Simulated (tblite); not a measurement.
Species: C₇H₁₂BF.
Atom-mapped SMILES: `[CH2:1]=[CH:2][BH:3][C@@H:4]1[CH2:5][CH2:6][C@H:7]([F:8])[CH2:9]1` (hydrogens: H10, H11 on C1; H12 on C2; H13 on B3; H14 on C4; H15, H16 on C5; H17, H18 on C6; H19 on C7; H20, H21 on C9)

Computed with GFN2-xTB (tblite), gas phase: L-BFGS steps from a force-field or distance-geometry start until the largest atomic force falls under 0.01 eV/Å.

Geometry at step 1:
```
atom  x, y, z in Å
C1      3.7680   -0.2652   -0.5135
C2      2.6134    0.1922   -0.0387
B3      1.2474   -0.1721   -0.6762
C4     -0.1075    0.4130   -0.0851
C5     -0.3906   -0.0712    1.3597
C6     -1.9171   -0.0012    1.5317
C7     -2.5125    0.1229    0.1171
F8     -3.4480   -0.8705   -0.0977
C9     -1.3553   -0.0119   -0.8727
H10     4.7062    0.0002   -0.0407
H11     3.7931   -0.9116   -1.3878
H12     2.6273    0.8323    0.8484
H13     1.2119   -0.8562   -1.6348
H14    -0.0577    1.5147   -0.0758
H15    -0.0673   -1.1127    1.4796
H16     0.1191    0.5593    2.0975
H17    -2.2802   -0.8992    2.0420
H18    -2.1835    0.8785    2.1215
H19    -3.0012    1.1032    0.0041
H20    -1.5009    0.6320   -1.7418
H21    -1.2736   -1.0594   -1.1886
```

Problem. What forces act on the atoms?

Solution. 
```tsv
atom	Fx (eV/Å)	Fy (eV/Å)	Fz (eV/Å)
C1	0.234	-0.015	-0.006
C2	-0.564	0.028	0.182
B3	0.004	0.168	-0.089
C4	0.252	-0.155	-0.089
C5	-0.001	0.005	-0.062
C6	0.213	0.095	0.078
C7	0.144	0.017	0.184
F8	-0.116	0.247	-0.027
C9	0.064	0.087	0.158
H10	0.025	-0.158	-0.221
H11	0.120	0.213	0.293
H12	0.125	-0.151	-0.249
H13	0.068	0.054	0.157
H14	-0.090	-0.204	0.081
H15	0.086	0.271	-0.026
H16	-0.030	-0.280	-0.157
H17	-0.113	0.225	-0.165
H18	-0.086	-0.143	0.019
H19	-0.253	-0.334	-0.064
H20	-0.009	-0.235	-0.044
H21	-0.073	0.266	0.048
```

The largest, 0.59 eV/Å, acts on C2; the rms over all components is 0.169 eV/Å. The forces sum to zero within rounding, as they must for an isolated molecule in no field.

Problem. Give the force on C2 in Eh/bohr and in nN.

Solution. 0.593 eV/Å ÷ 51.422 = 0.01154 Eh/bohr, and 0.593 eV/Å × 1.602 = 0.95 nN.

Problem. How far is this geometry from the end of the optimisation?

Solution. 0.098 eV above it, and 0.238 Å rms away after alignment. The bonds farthest from their final lengths, with half the difference of the two atoms' forces along the bond (positive lengthens):

| bond | now (Å) | final (Å) | force along bond (eV/Å) |
| --- | --- | --- | --- |
| C5–C6 | 1.538 | 1.528 | -0.10 |
| C1–H11 | 1.088 | 1.079 | -0.19 |
| B3–C4 | 1.590 | 1.581 | -0.17 |
| C4–C5 | 1.550 | 1.542 | +0.01 |
| C2–H12 | 1.094 | 1.086 | -0.22 |
| C5–H16 | 1.096 | 1.088 | -0.12 |

The angle farthest from its final value is F8–C7–H19, 108.9° against 104.9°.

What follows is the cost of the whole relaxation. On Arm Neoverse V1, one thread (shared host), this took 0.75 s wall.
